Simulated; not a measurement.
Two isomers of C2H5BO2: A = `BC(=O)CO`, B = `BC(=O)OC`.

Computed with an electronic-structure code on PBE0-D4/def2-TZVP structures; ΔE is electronic, products minus reactants. CCSD(T)/CBS adds triple-zeta CCSD(T) − MP2 to the extrapolated MP2 energy (def2 sets, frozen cores). Functionals use def2-TZVPP. B3LYP here is the variant with VWN-RPA as its local correlation; programs differ in this. One conformer a species, not always the lowest. Close contacts that the SMILES don't draw, and that count in the energies: O···B 1.73 Å in `BC(=O)CO`.

Problem. Which isomer does CCSD(T)/CBS put lower? Give the gap. (An estimate is asked.)

Solution. The program gave: B, by 9.6 kcal/mol.

Problem. Give E(B) − E(A) in kcal/mol with PBE0-D4, r2SCAN-D4, MP2/def2-TZVPP, CCSD(T)/def2-TZVPP, B3LYP, PBE-D4, CCSD(T)/def2-SVP. (Estimate.)

Solution. Computed: PBE0-D4 -9.0, r2SCAN-D4 -11.4, MP2/def2-TZVPP -9.4, CCSD(T)/def2-TZVPP -9.6, B3LYP -12.8, PBE-D4 -9.8, CCSD(T)/def2-SVP -10.4. None reverses the order clearly.

Problem. Does the order hold for the free energy at 298.15 K (harmonic terms from PBE0-D4)? (Best estimate.)

Solution. Computed: Yes: G(B) − G(A) = -11.1 kcal/mol, for one conformer each.

Largest T1 diagnostic: 0.018.

From r2SCAN to r2SCAN0 (25 % exact exchange), in def2-TZVPP and without D4, E(B) − E(A) moves by +1.0 kcal/mol. In def2-TZVPP, CCSD(T) changes the Hartree–Fock value by +7.3 kcal/mol (the triples alone add +0.3 kcal/mol) and MP2 changes it by +7.5 kcal/mol.

Wall times of runs on species here (10 atoms): PBE-D4/def2-TZVPP single point (2 runs), 2.3 to 3.6 s each; r2SCAN-D4/def2-TZVPP single point (2 runs), 3.5 to 7.5 s each; PBE0-D4/def2-TZVP relaxation (2 runs), 35 to 45 s each; PBE0-D4/def2-TZVP vibrational analysis (2 runs), 2.3 to 3.2 min each. They ran on 2 threads of Arm Neoverse V1 or Intel Xeon Platinum 8488C. The hosts were shared, and the program was a development build.
